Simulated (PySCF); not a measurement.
Lowest empty level (eV) of eight silicon and germanium compounds: PBE beside r2SCAN, computed with PySCF for isolated molecules in the bases named; differences from unrounded values. The eight are the first of their class met in an unordered collection, after screening for sound electronic states; none was chosen by its value. Each molecule has one DFT geometry for both levels.

```
molecule                                                  basis  r2SCAN         PBE  difference
----------------------------------------------------  ---------  ------  ----------  ----------
C₂H₈BClSi, SMILES CB(C)[SiH2]Cl                       def2-TZVP   -2.24       -2.53       -0.30
Si(Cl)(Me)2(NH2) (C2H8ClNSi), SMILES Cl[Si](N)(C)C    def2-TZVP    0.65       -0.08       -0.73
C2H9NSi, SMILES CN[SiH2]C                             def2-TZVP    0.58  (withheld)  (withheld)
H₇NO₂Si₂, SMILES N[Si](O)(O)[SiH3]                    def2-TZVP   -0.06       -0.39       -0.33
Si(CCH)(Me)(OH)2 (C3H6O2Si), SMILES C([Si](O)(C)O)#C  def2-TZVP   -0.73  (withheld)  (withheld)
C₂H₉FOSi₂, SMILES C[Si@H](O)[C@H](F)[SiH3]            def2-TZVP   -0.38       -0.76       -0.38
C₃H₁₃NSi₂, SMILES C([SiH3])(CC)([SiH3])N              def2-TZVP   -0.16  (withheld)  (withheld)
C₃H₉NSi, SMILES C/N=C/[SiH2]C                         def2-TZVP   -1.60       -1.78       -0.18
```

Question: Fill in the missing entries. (An estimate is asked for; the answer gives what the named calculation found.)

Answer: 
- Si(CCH)(Me)(OH)2 (C3H6O2Si), SMILES C([Si](O)(C)O)#C, PBE: -1.00
- Si(CCH)(Me)(OH)2 (C3H6O2Si), SMILES C([Si](O)(C)O)#C, difference: -0.27
- C2H9NSi, SMILES CN[SiH2]C, PBE: 0.04
- C2H9NSi, SMILES CN[SiH2]C, difference: -0.54
- C₃H₁₃NSi₂, SMILES C([SiH3])(CC)([SiH3])N, PBE: -0.57
- C₃H₁₃NSi₂, SMILES C([SiH3])(CC)([SiH3])N, difference: -0.41

PBE lies below r2SCAN in 8 and above it in 0 of the eight; the mean signed difference is -0.39 and the largest -0.73 eV.
